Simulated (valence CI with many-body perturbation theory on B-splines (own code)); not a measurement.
**Cf¹⁶⁺: E2, M1 decay**

Calculated by relativistic CI+MBPT: four valence electrons over a frozen Dirac-Fock core [Xe] 4f14 5d10, radial functions for each j: 8 s, 8 p, 9 d, 9 f, 6 g, 3 h, 2 i, with the one-electron correlation potential Σ1 (screened to all orders), the two-electron term Σ2, the three-electron term Σ3, Breit, model QED; selected single and double excitations, second order for the rest, scaled by the run's own slope (own B-spline code, finite nucleus).

No measured levels were compared; by estimate terms of the open shell hold to a few per cent of their energy, and close levels can change places; configurations with another count of f electrons can be misplaced by thousands of cm⁻¹. Core correlation moves these levels by up to 22000 cm⁻¹, and in measured spectra 5 to 20 % of such shifts remained as error; rates that hang on mixing are uncertain with them.

Lines 1 to 50 of 119 in falling wavelength, among levels below 33.533 eV, chosen from the decays that carry over 1 % of a level's rate. Wavelengths and rates use the calculated energies, so an error of 2000 cm⁻¹ moves a line at 2099 nm by 42 % and its rate by three times that or more. Electric multipoles are in the length gauge, E1 and E2 with the static RPA response of the core. Weak lines are less certain than strong ones. Lines between different terms over intervals too small for the method are left out, as are lines whose strength nearly cancels.

Levels are named by their leading jj configuration (3d3/2^4 stands for four electrons in 3d with j = 3/2), which in mixed levels can hold well under half, so a name can repeat and another be missing.

| λ vac (nm) | Upper | Lower | Type | A (s⁻¹) | Branch % |
| --- | --- | --- | --- | --- | --- |
| 2099 | (5f5/2 6s^2 6p1/2) J=2 | (5f5/2 6s^2 6p1/2) J=3 | M1 | 8.49e-02 | 100.0 |
| 1531 | (5f5/2 5f7/2 6s^2) J=1 | (5f5/2^2 6s^2) J=0 | M1 | 4.12e+00 | 2.7 |
| 1487 | (5f5/2 5f7/2 6s^2) J=1 | (5f5/2 5f7/2 6s^2) J=2 | M1 | 2.87e+00 | 1.9 |
| 1413 | (5f5/2^2 6s^2) J=4 | (5f5/2 6s^2 6p1/2) J=3 | M1 | 1.45e-01 | 99.8 |
| 866.7 | (5f5/2 5f7/2 6s^2) J=3 | (5f7/2 6s^2 6p1/2) J=4 | M1 | 1.06e+00 | 1.4 |
| 797.8 | (5f5/2 5f7/2 6s^2) J=3 | (5f5/2^2 6s^2) J=2 | M1 | 3.86e+01 | 52.9 |
| 763.9 | (5f5/2 5f7/2 6s^2) J=2 | (5f5/2 5f7/2 6s^2) J=3 | M1 | 8.04e+00 | 4.8 |
| 715.2 | (5f5/2 5f7/2 6s^2) J=6 | (5f5/2 5f7/2 6s^2) J=5 | M1 | 5.11e+01 | 100.0 |
| 688.6 | (5f7/2^2 6s^2) J=4 | (5f5/2 5f7/2 6s^2) J=4 | M1 | 1.79e+01 | 5.3 |
| 646.4 | (5f7/2 6s^2 6p1/2) J=4 | (5f5/2^2 6s^2) J=4 | M1 | 1.75e+01 | 17.7 |
| 626.3 | (5f7/2^2 6s^2) J=2 | (5f5/2 5f7/2 6s^2) J=1 | M1 | 3.13e+01 | 11.5 |
| 616.8 | (5f7/2 6s^2 6p1/2) J=3 | (5f5/2^2 6s^2) J=4 | M1 | 1.52e+00 | 1.8 |
| 595.8 | (5f5/2^2 6s^2) J=2 | (5f5/2 6s^2 6p1/2) J=2 | M1 | 2.46e+00 | 89.3 |
| 539.8 | (5f7/2 6s^2 6p1/2) J=3 | (5f5/2 6s^2 6p1/2) J=2 | M1 | 7.93e+01 | 94.4 |
| 536.0 | (5f7/2^2 6s^2) J=6 | (5f5/2 5f7/2 6s^2) J=6 | M1 | 2.92e+01 | 17.8 |
| 522.7 | (5f5/2 5f7/2 6s^2) J=5 | (5f5/2^2 6s^2) J=4 | M1 | 1.45e+02 | 99.9 |
| 520.2 | (5f7/2^2 6s^2) J=4 | (5f5/2 5f7/2 6s^2) J=3 | M1 | 5.48e+01 | 16.3 |
| 464.1 | (5f5/2^2 6s^2) J=2 | (5f5/2 6s^2 6p1/2) J=3 | M1 | 2.47e-01 | 9.0 |
| 443.5 | (5f7/2 6s^2 6p1/2) J=4 | (5f5/2 6s^2 6p1/2) J=3 | M1 | 8.16e+01 | 82.3 |
| 440.7 | (5f7/2^2 6s^2) J=2 | (5f5/2 5f7/2 6s^2) J=2 | M1 | 1.36e+02 | 49.9 |
| 429.4 | (5f7/2 6s^2 6p1/2) J=3 | (5f5/2 6s^2 6p1/2) J=3 | M1 | 3.16e+00 | 3.8 |
| 418.7 | (5f5/2 5f7/2 6s^2) J=2 | (5f7/2 6s^2 6p1/2) J=3 | M1 | 2.14e+01 | 12.9 |
| 390.2 | (5f5/2 5f7/2 6s^2) J=2 | (5f5/2^2 6s^2) J=2 | M1 | 4.22e+01 | 25.3 |
| 387.3 | (5f5/2^2 6s^2) J=0 | (5f5/2^2 6s^2) J=2 | E2 | 9.15e-01 | 35.1 |
| 370.3 | (5f5/2 5f7/2 6s^2) J=3 | (5f5/2^2 6s^2) J=4 | M1 | 4.43e+00 | 6.1 |
| 369.0 | (5f7/2^2 6s^2) J=4 | (5f5/2 5f7/2 6s^2) J=5 | M1 | 1.87e+01 | 5.6 |
| 341.1 | (5f5/2 5f7/2 6s^2) J=3 | (5f5/2 6s^2 6p1/2) J=2 | M1 | 1.63e+01 | 22.4 |
| 333.1 | (5f7/2^2 6s^2) J=4 | (5f7/2 6s^2 6p1/2) J=3 | M1 | 6.44e+01 | 19.1 |
| 325.1 | (5f7/2^2 6s^2) J=4 | (5f7/2 6s^2 6p1/2) J=4 | M1 | 1.12e+02 | 33.4 |
| 315.4 | (5f5/2 5f7/2 6s^2) J=4 | (5f5/2^2 6s^2) J=4 | M1 | 3.30e+01 | 11.8 |
| 309.1 | (5f5/2 5f7/2 6s^2) J=1 | (5f5/2^2 6s^2) J=2 | M1 | 7.20e+00 | 4.7 |
| 306.4 | (5f7/2^2 6s^2) J=6 | (5f5/2 5f7/2 6s^2) J=5 | M1 | 1.34e+02 | 82.0 |
| 293.4 | (5f5/2 5f7/2 6s^2) J=3 | (5f5/2 6s^2 6p1/2) J=3 | M1 | 1.18e+01 | 16.2 |
| 279.5 | (5f7/2^2 6s^2) J=2 | (5f5/2 5f7/2 6s^2) J=3 | M1 | 3.40e+01 | 12.5 |
| 257.8 | (5f5/2 5f7/2 6s^2) J=4 | (5f5/2 6s^2 6p1/2) J=3 | M1 | 2.44e+02 | 86.9 |
| 235.8 | (5f5/2 5f7/2 6s^2) J=2 | (5f5/2 6s^2 6p1/2) J=2 | M1 | 8.91e+01 | 53.5 |
| 234.7 | (5f5/2^2 6s^2) J=0 | (5f5/2 6s^2 6p1/2) J=2 | E2 | 1.69e+00 | 64.9 |
| 215.5 | (5f5/2 5f7/2 6s^2) J=1 | (6s^2 6p1/2^2) J=0 | M1 | 1.28e+02 | 83.7 |
| 214.7 | (5f7/2^2 6s^2) J=2 | (5f7/2 6s^2 6p1/2) J=3 | M1 | 5.51e+01 | 20.3 |
| 212.0 | (5f5/2 5f7/2 6s^2) J=2 | (5f5/2 6s^2 6p1/2) J=3 | M1 | 4.96e+00 | 3.0 |
| 203.5 | (5f5/2 5f7/2 6s^2) J=1 | (5f5/2 6s^2 6p1/2) J=2 | M1 | 9.93e+00 | 6.5 |
| 193.4 | (5f7/2^2 6s^2) J=0 | (5f5/2 5f7/2 6s^2) J=1 | M1 | 8.05e+02 | 93.3 |
| 187.6 | (5f7/2^2 6s^2) J=4 | (5f5/2 6s^2 6p1/2) J=3 | M1 | 6.78e+01 | 20.2 |
| 171.1 | (5f7/2^2 6s^2) J=0 | (5f5/2 5f7/2 6s^2) J=2 | E2 | 1.45e+01 | 1.7 |
| 153.6 | (5f7/2^2 6s^2) J=2 | (5f5/2 6s^2 6p1/2) J=2 | M1 | 7.39e+00 | 2.7 |
| 143.1 | (5f7/2^2 6s^2) J=2 | (5f5/2 6s^2 6p1/2) J=3 | M1 | 6.55e+00 | 2.4 |
| 119.0 | (5f7/2^2 6s^2) J=0 | (5f5/2^2 6s^2) J=2 | E2 | 1.87e+01 | 2.2 |
| 99.15 | (5f7/2^2 6s^2) J=0 | (5f5/2 6s^2 6p1/2) J=2 | E2 | 2.26e+01 | 2.6 |
| 60.13 | (5f7/2 6s^2 6p3/2) J=3 | (5f7/2^2 6s^2) J=2 | E2 | 1.62e+03 | 1.4 |
| 59.70 | (5f5/2 6s^2 6p3/2) J=2 | (5f5/2 5f7/2 6s^2) J=2 | E2 | 1.37e+03 | 1.5 |

Cost: the calculation behind this took 7.5 min on one thread of Intel Xeon at 2.3 GHz. The host was shared with other jobs.
